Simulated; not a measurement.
Md, 101 electrons, occupied as [Rn] 5f13 7s2.

Method: scalar-relativistic Kohn-Sham, LDA (Slater exchange, Perdew-Zunger correlation), spin-unpolarised, spherical densities, finite nucleus; Fermi nuclear charge, rms radius 5.89 fm (estimated from 0.836 A^(1/3) + 0.57 fm); computed with a radial shooting solver on a logarithmic mesh with Libxc functionals.

Energy parts (eV):
total: -968492.28
kinetic: 1189480.09
electron-nucleus: -2499184.57
Hartree: 356018.42
exchange-correlation: -14806.22

Orbitals (lengths in bohr, moments of r in powers of bohr; <r^-3> diverges for s and p1/2):
| orbital | occ. | eigenvalue (eV) | <r^-3> | <r^2> | <r> | <1/r> |
|---|---|---|---|---|---|---|
| 1s | 2 | -146104.8 | - | 0.0001990 | 0.01181 | 146.6 |
| 2s | 2 | -28350.27 | - | 0.002934 | 0.04953 | 34.63 |
| 2p | 6 | -22692.44 | 71400 | 0.002775 | 0.04752 | 27.26 |
| 3s | 2 | -7362.830 | - | 0.01885 | 0.1282 | 12.63 |
| 3p | 6 | -5824.976 | 17970 | 0.02107 | 0.1346 | 10.60 |
| 3d | 10 | -4676.439 | 1817 | 0.01770 | 0.1231 | 9.712 |
| 4s | 2 | -1970.660 | - | 0.08532 | 0.2750 | 5.541 |
| 4p | 6 | -1470.236 | 4964 | 0.1025 | 0.3005 | 4.737 |
| 4d | 10 | -1032.908 | 465.4 | 0.1107 | 0.3104 | 4.271 |
| 4f | 14 | -593.1124 | 107.7 | 0.1041 | 0.2996 | 3.933 |
| 5s | 2 | -453.8963 | - | 0.3452 | 0.5557 | 2.577 |
| 5p | 6 | -292.2348 | 1302 | 0.4481 | 0.6317 | 2.180 |
| 5d | 10 | -141.5773 | 102.5 | 0.6042 | 0.7292 | 1.831 |
| 6s | 2 | -61.9965 | - | 1.689 | 1.228 | 1.083 |
| 6p | 6 | -25.5301 | 185.3 | 2.860 | 1.588 | 0.8149 |
| 5f | 13 | -5.5889 | 12.23 | 1.500 | 1.091 | 1.244 |
| 7s | 2 | -4.2933 | - | 16.13 | 3.759 | 0.3318 |

The highest occupied level is 7s at -4.293 eV. Summed over all electrons, <r^2> = 85.42 bohr^2, which gives a Langevin (diamagnetic) susceptibility term of -67.7 x 10^-6 cm^3/mol.

Timing: the run behind this took 0.25 s (wall time) on one thread (processor not recorded).
